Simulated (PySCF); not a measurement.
Ga2(mu-H)2(F)4 (F₄Ga₂H₂), SMILES [F][GaH][F].[F][GaH][F] (of the two monomers; the molecule is their bridged dimer), neutral, multiplicity 1. Atoms are numbered in the order given.

```xyz
8

Ga    -0.4206     1.4245     0.0000
Ga     0.4206    -1.4245     0.0000
H     -1.8897     1.8714     0.0000
F      1.0248     2.3972     0.0000
F      0.0000     0.0000     1.2255
H      1.8897    -1.8714     0.0000
F      0.0000     0.0000    -1.2255
F     -1.0248    -2.3972     0.0000
```

The structure is a stationary point at PBE0-D3(BJ)/def2-SVP. The isomer is the one that the SMILES or the coordinates give; other isomers of the formula were not compared.

These are B3LYP/def2-TZVP (PySCF) values and carry that method's errors.

Gas-phase values at a fixed geometry.

* **total energy**: -4250.78652 hartree
* **point group**: C2h
* **highest occupied level**: -10.07 eV
* **lowest empty level**: -1.12 eV
* **orbital gap**: 8.96 eV
* **dipole moment**: 0.000 e·Å
* **quadrupole, principal values (traceless, Buckingham form, about the centre of nuclear charge)**: -17.52, 4.56, 12.95 D·Å
* **mean static polarisability**: 48.0 bohr³ (7.11 Å³)
* **polarisability, principal values**: 39.0, 49.2, 55.7 bohr³
